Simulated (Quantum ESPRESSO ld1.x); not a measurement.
Values are calculated unless marked as measured or tabulated.
The aim is the radium ion Ra2+ in [Rn]. This ld1.x (Quantum ESPRESSO 7.5) run was made with `OMP_NUM_THREADS=1 ld1.x < ld1.in > ld1.out`. Can the result be used? Name any fault.

```
 &input
    zed=88.0,
    iswitch=1,
    rel=1,
    dft='BLYP',
    config='[Rn] 8s1',
    prefix='ld1',
    max_out_wfc=37,
    file_charge='ld1.rho',
 /
```

Output (excerpt):

```
     Program LD1 v.7.5 starts

 %%%%%%%%%%%%%%%%%%%%%%%%%%%%%%%%%%%%%%%%%%%%%%%%%%%%%%%%%%%%%%%%%%%%%%%%%%%%%%
     Error in routine el_config (16):
     wrong main quantum number
 %%%%%%%%%%%%%%%%%%%%%%%%%%%%%%%%%%%%%%%%%%%%%%%%%%%%%%%%%%%%%%%%%%%%%%%%%%%%%%

     stopping ...
```

Answer. No (refused). The line at issue: config='[Rn] 8s1'. The program stops in el_config with "wrong main quantum number": the config string takes n from 1 to 7 alone. The sound input gives -24974.930 hartree.
